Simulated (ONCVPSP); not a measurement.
## Before and after: ONCV potential for lawrencium (Lr)

ONCVPSP 4.0.1 input, shortened (lines: element, Z, core and valence counts, functional; n l f; lmax; l rc ep ncon nbas qcut; lloc lpopt rc5 dvloc0; l nproj debl; icmod fcfact rcfact), PBE, scalar-relativistic:

```
  Lr 103.00   13    4        4      upf
    1    0    2.00
    2    0    2.00
    2    1    6.00
    3    0    2.00
    3    1    6.00
    3    2   10.00
    4    0    2.00
    4    1    6.00
    4    2   10.00
    4    3   14.00
    5    0    2.00
    5    1    6.00
    5    2   10.00
    5    3   14.00
    6    0    2.00
    6    1    6.00
    7    0    1.50
    3
    0    1.85    0.00    4    7    5.80
    1    1.90    0.00    4    7    6.20
    2    2.05    0.12    5    8    4.60
    3    1.00    0.00    3    7   12.00
    4    5    0.85    1.00
    0    2    2.50
    1    2    1.60
    2    2    1.10
    3    3    1.20
    3    6.00    1.05
```

In the d channel the program set the typed energies aside and used 0.050, 1.150 Ha.

Change: local potential polynomial inside 0.85 bohr (lpopt 5, dvloc0 8.5 Ha).

Cutoffs: the cutoffs (Ha) at which the residual kinetic energy of the hardest occupied pseudo-wave falls to 1 and 0.1 mHa per electron; they do not see the model core or the augmentation charge, which bear on the density cutoff. Errors are all-electron minus pseudo energies relative to the spin-unpolarised reference configuration.

Question: Predict the effect on cutoff, ghosts and configuration errors.

Answer: The potential gets neither clearly harder nor softer (105 Ha and 279 Ha → 105 Ha and 279 Ha); the bound ghosts move from d, p, s to f, p, s; the errors of the 4 common tests hardly move. In the separable form a ghost depends on how the local part lies against the semilocal potential of the channel, so the choice of the local part can create or remove one.

```tsv
quantity	base	changed
cutoff, loose	105 Ha	105 Ha
cutoff, tight	279 Ha	279 Ha
bound ghosts	s, p, d	s, p, f
GHOST(+) flags under 300 eV	s at 177.1 eV	d at 75.8 eV
error for 5f14 6s2 6p6 7s2 7p1, meV [ΔE -10.42 eV]	+6.5	+6.5
error for 5f14 6s2 6p6 7s2, meV [ΔE -6.56 eV]	+4.0	+4.0
error for 5f14 6s2 6p6 7s1, meV [ΔE 8.26 eV]	-5.0	-5.0
error for 5f14 6s1 6p6 7s2 7p1, meV [ΔE 69.50 eV]	-152	-152
s: phases at 1.88 bohr within 0.05 rad from the reference energy up to (Ha; the scan ends near 5)	to the end of the scan	to the end of the scan
p: phases at 1.93 bohr within 0.05 rad from the reference energy up to (Ha; the scan ends near 5)	to the end of the scan	to the end of the scan
d: phases at 2.08 bohr within 0.05 rad from the reference energy up to (Ha; the scan ends near 5)	to the end of the scan	n/a
f: phases at 1.02 bohr within 0.05 rad from the reference energy up to (Ha; the scan ends near 5)	to the end of the scan	to the end of the scan
rms error of d²Exc/dni dnj with the model core, mHa	2.42	2.42
```

 A true bound ghost makes a file unfit for plane-wave use even where its test errors are small: the radial tests pick states by their node count and pass the ghost by.

Two timed runs behind this took 7.5 s of wall time each, on one thread (processor not recorded).
